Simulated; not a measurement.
Reactions of C2H6BFSe, SMILES `CC[Se]BF`.

Calculated with an electronic-structure code (gas phase, PBE0-D4/def2-TZVP geometries, no zero-point term in ΔE). CCSD(T)/CBS is the MP2 limit (def2-TZVPP, def2-QZVPP) plus CCSD(T) − MP2 in def2-TZVPP, frozen cores. This one scheme is used for every species. Triplets are unrestricted, without spin–orbit coupling. For Br, Ge, Se outer-core shells are correlated without core-valence functions, which leaves a few kJ/mol of doubt a bond. Scalar relativity is left out up to krypton. Each species was taken in one conformer, which may not be the lowest.

```json
{"reaction": "`CC[Se]BF` + `CN[SiH3]` → `FBN[SiH3]` + `CC[Se]C`", "HF/CBS(def2) (kJ/mol)": "-104", "MP2/CBS(def2) (kJ/mol)": "-97"}
{"reaction": "`CC[Se]BF` + `C[O][GeH]([F])[SH]` → `C[O][Ge]([CH3])([F])[SH]` + `C[Se]BF`", "HF/CBS(def2) (kJ/mol)": "-42", "MP2/CBS(def2) (kJ/mol)": "-48"}
{"reaction": "`CC[Se]BF` → `C[Se]BF` + `[CH2]` (triplet)", "HF/CBS(def2) (kJ/mol)": "291", "MP2/CBS(def2) (kJ/mol)": "456"}
{"reaction": "`CC[Se]BF` + `C=N` → `CC[Se]C=N` + `BF`", "HF/CBS(def2) (kJ/mol)": "94", "MP2/CBS(def2) (kJ/mol)": "89"}
{"reaction": "`CC[Se]BF` + acetylene → `C#C[Se]BF` + ethane", "HF/CBS(def2) (kJ/mol)": "-1", "MP2/CBS(def2) (kJ/mol)": "6"}
{"reaction": "`CC[Se]BF` + `N[SiH3]` → `FBN[SiH3]` + `CC[SeH]`", "HF/CBS(def2) (kJ/mol)": "-73", "MP2/CBS(def2) (kJ/mol)": "-51"}
{"reaction": "`CC[Se]BF` + `C=CBr` → `FB[SeH]` + `CC/C=C\\Br`", "HF/CBS(def2) (kJ/mol)": "-15", "MP2/CBS(def2) (kJ/mol)": "-9"}
{"reaction": "`CC[Se]BF` → `FB[SeH]` + ethylene", "HF/CBS(def2) (kJ/mol)": "76", "MP2/CBS(def2) (kJ/mol)": "125"}
{"reaction": "`CC[Se]BF` + dimethylamine → `CN(C)BF` + `CC[SeH]`", "HF/CBS(def2) (kJ/mol)": "-79", "MP2/CBS(def2) (kJ/mol)": "-67"}
{"reaction": "`CC[Se]BF` + ethylene → `C=C[Se]CC` + `BF`", "HF/CBS(def2) (kJ/mol)": "112", "MP2/CBS(def2) (kJ/mol)": "105"}
```

Give the CCSD(T)/CBS values in the same order. (Best estimate.)

Computed: -95, -46, 442, 93, 8, -54, -10, 111, -69, 109 kJ/mol.

Largest T1 diagnostic: 0.013, for `BF`.

Wall times of runs on species here (3 to 13 atoms): PBE0-D4/def2-TZVPP single point (23 runs), 0.3 to 13 s each on 2 to 4 threads, plus one NVIDIA H100 GPU for 2 of the runs; PBE0-D4/def2-TZVP relaxation (23 runs), 1.9 s to 1.8 min each on 2 to 4 threads, plus one NVIDIA H100 GPU for 3 of the runs; MP2/def2-QZVPP single point (16 runs), 4.6 to 35 s each on 2 to 4 threads, plus one NVIDIA H100 GPU for 3 of the runs; PBE0-D4/def2-TZVP vibrational analysis (18 runs), 1.9 s to 2.8 min each on 2 to 4 threads. They ran on various AMD EPYC, Arm Neoverse and Intel Xeon processors (where recorded). Some hosts and some GPUs were shared, and the program was a development build.
